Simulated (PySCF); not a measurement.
Q: What does the PBE0-D3(BJ)/def2-SVP structure of Hf(C5H4CN)Cl3 (`N#C[c-]12->[Hf+]345([Cl])([Cl])([Cl])<-[cH]([cH]->3[cH]->41)[cH]->52`) look like in three dimensions? (Singlet state.)

A: 
```xyz
15
C6H4Cl3HfN angstrom
Hf    -0.0413    0.2026   -1.4390
C      0.4405   -0.7768    0.8259
C      1.2045   -1.9766    0.8933
N      1.8242   -2.9537    0.9587
C     -0.9792   -0.6947    0.7186
C     -1.3224    0.6707    0.6672
C     -0.1276    1.4367    0.7484
C      0.9623    0.5503    0.8487
H     -1.6583   -1.5439    0.6741
H     -2.3303    1.0717    0.5647
H     -0.0647    2.5239    0.7191
H      2.0165    0.8115    0.9192
Cl     2.1796    0.2050   -2.1938
Cl    -1.0684    2.0587   -2.4383
Cl    -1.0681   -1.6616   -2.4230
```

Any rigid rotation of these coordinates is as good. Atoms count from 1 in this order. All 3 Cl–Hf bonds measure 2.345 to 2.346 Å. Hf1 (hafnium bonded to 5 C and 3 Cl) has angles from 32.5° to 140.9°.

Bonds between heavy atoms (Å): Hf1–C2 2.514, Hf1–C5 2.518, Hf1–C6 2.509, Hf1–C7 2.513, Hf1–C8 2.522, Hf1–Cl13 2.346, Hf1–Cl14 2.345, Hf1–Cl15 2.345, C2–C3 1.424, C2–C5 1.426, C2–C8 1.426, C3–N4 1.159, C5–C6 1.409, C6–C7 1.422, C7–C8 1.408.

Computed with PBE0-D3(BJ)/def2-SVP geometry optimisation, gas phase, def2 core potentials past Kr (PySCF).

Point group: near Cs, missed by 0.16 Å at most; the miss may be what the optimiser left on a soft mode. No PBE0-D3(BJ)/def2-SVP frequencies stand behind this structure, so it isn't proved a minimum. Torsions: Hf1–C2–C5–Hf1 0°, Hf1–C2–C8–Hf1 0°, Hf1–C5–C6–Hf1 0°, Hf1–C6–C7–Hf1 0°, Hf1–C7–C8–Hf1 0°.

Time and hardware: the PBE0-D3(BJ)/def2-SVP geometry optimisation behind this (15 atoms in its input) took 6.9 min (wall time) on one thread of Arm Neoverse V1, with a peak memory of 1.1 GiB. The host was shared with other jobs, which can slow a run.
